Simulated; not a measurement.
Reactions of `F[Si](F)(Cl)Br`.

Isolated molecules relaxed with PBE0-D4/def2-TZVP; ΔE leaves out vibrations. CCSD(T)/CBS adds triple-zeta CCSD(T) − MP2 to the extrapolated MP2 energy (def2 sets, frozen cores). This one scheme is used for every species, atoms too. Functionals use def2-TZVPP. Open shells (•) are unrestricted, without spin–orbit coupling. Spin–orbit coupling would lower the free atoms: clearly for Br. def2 core potentials past Kr. Bonds to Br, I, In are less sure, by a few kJ/mol each and by 10 to 20 or more in all where they break to atoms, as the def2 sets lack core-valence functions. Scalar relativity is left out up to krypton. One conformer a species, not always the lowest.

```tsv
reaction	CCSD(T)/CBS(def2) (kcal/mol)
`F[Si](F)(Cl)Br` + `O[SiH3]` → `F[Si](F)(Cl)O[SiH3]` + HBr	-11.5
`F[Si](F)(Cl)Br` + `[OH][InH2]` → `F[Si](F)(Br)[O][InH2]` + HCl	-15.9
`F[Si](F)(Cl)Br` → `Cl[Si]Br` + F₂	?
`F[Si](F)(Cl)Br` → Br• + `F[Si](F)Cl`•	104.6
`F[Si](F)(Cl)Br` + `OB1CN1` → `O[Si](F)(Cl)Br` + `FB1CN1`	5.6
`F[Si](F)(Cl)Br` + NH₃ → `N[Si](F)(Cl)Br` + H–F	?
`F[Si](F)(Cl)Br` + H–F → `F[Si](F)(F)Br` + HCl	-12.2
`F[Si](F)(Cl)Br` → `FBr` + `F[Si]Cl`	150.6
`F[Si](F)(Cl)Br` + HI → `F[Si](F)(Cl)I` + HBr	?
`F[Si](F)(Cl)Br` → `ClBr` + `F[Si]F`	111.0
```

(1) Fill in the missing values. (Estimate.)

Largest T1 diagnostic: 0.017, for `[OH][InH2]`.

Answers

(1) Computed: `F[Si](F)(Cl)Br` → `Cl[Si]Br` + F₂: +233.1 kcal/mol; `F[Si](F)(Cl)Br` + NH₃ → `N[Si](F)(Cl)Br` + H–F: +16.5 kcal/mol; `F[Si](F)(Cl)Br` + HI → `F[Si](F)(Cl)I` + HBr: +3.0 kcal/mol.

Wall-clock times of runs on species here (2 to 9 atoms): PBE0-D4/def2-TZVPP single point (23 runs), 0.15 to 10 s each on 2 to 4 threads; PBE0-D4/def2-TZVP vibrational analysis (23 runs), 1.2 s to 3 min each on 2 to 4 threads, plus one NVIDIA H100 GPU for one of the runs. They ran on various AMD EPYC, Arm Neoverse and Intel Xeon processors (where recorded). Some hosts and some GPUs were shared with other jobs. The program was a development build.
